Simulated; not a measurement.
Species: Pr4+. Configuration: [Xe] 4f1. Calculated with a radial shooting solver on a logarithmic mesh with Libxc functionals: Dirac Kohn-Sham, LDA (Slater exchange, Perdew-Zunger correlation), spin-unpolarised, spherical densities, point nucleus; open shells are shared between the two j in proportion to 2j + 1.

Normalised radial functions P(r) = r R(r) (large component), r in bohr:

| r | 5p3/2 | 4f5/2 |
|---|---|---|
| 0.001287 | 0.0009 | 0.0000 |
| 0.001952 | 0.0019 | 0.0000 |
| 0.002958 | 0.0041 | 0.0000 |
| 0.004449 | 0.0088 | 0.0000 |
| 0.006744 | 0.0185 | 0.0000 |
| 0.01022 | 0.0375 | 0.0000 |
| 0.0155 | 0.0721 | 0.0001 |
| 0.02349 | 0.1267 | 0.0004 |
| 0.03561 | 0.1932 | 0.0019 |
| 0.05398 | 0.2280 | 0.0078 |
| 0.08118 | 0.1473 | 0.0280 |
| 0.1231 | -0.1000 | 0.0902 |
| 0.1865 | -0.3253 | 0.2437 |
| 0.2828 | -0.1290 | 0.5273 |
| 0.4286 | 0.3957 | 0.8693 |
| 0.6498 | 0.3456 | 1.0403 |
| 0.985 | -0.4715 | 0.8855 |
| 1.481 | -0.9248 | 0.5349 |
| 2.245 | -0.5607 | 0.2060 |
| 3.404 | -0.1215 | 0.0404 |
| 5.16 | -0.0068 | 0.0027 |

5p3/2: eigenvalue -60.407 eV, 3 radial nodes at r = 0.107, 0.314, 0.791 bohr, <r> = 1.63 bohr, 90 % of the charge inside 2.34 bohr. 4f5/2: eigenvalue -49.144 eV, 0 radial nodes, <r> = 0.927 bohr, 90 % of the charge inside 1.54 bohr.

Time and hardware: the calculation behind this took 0.13 s (wall time) on one thread (processor not recorded).
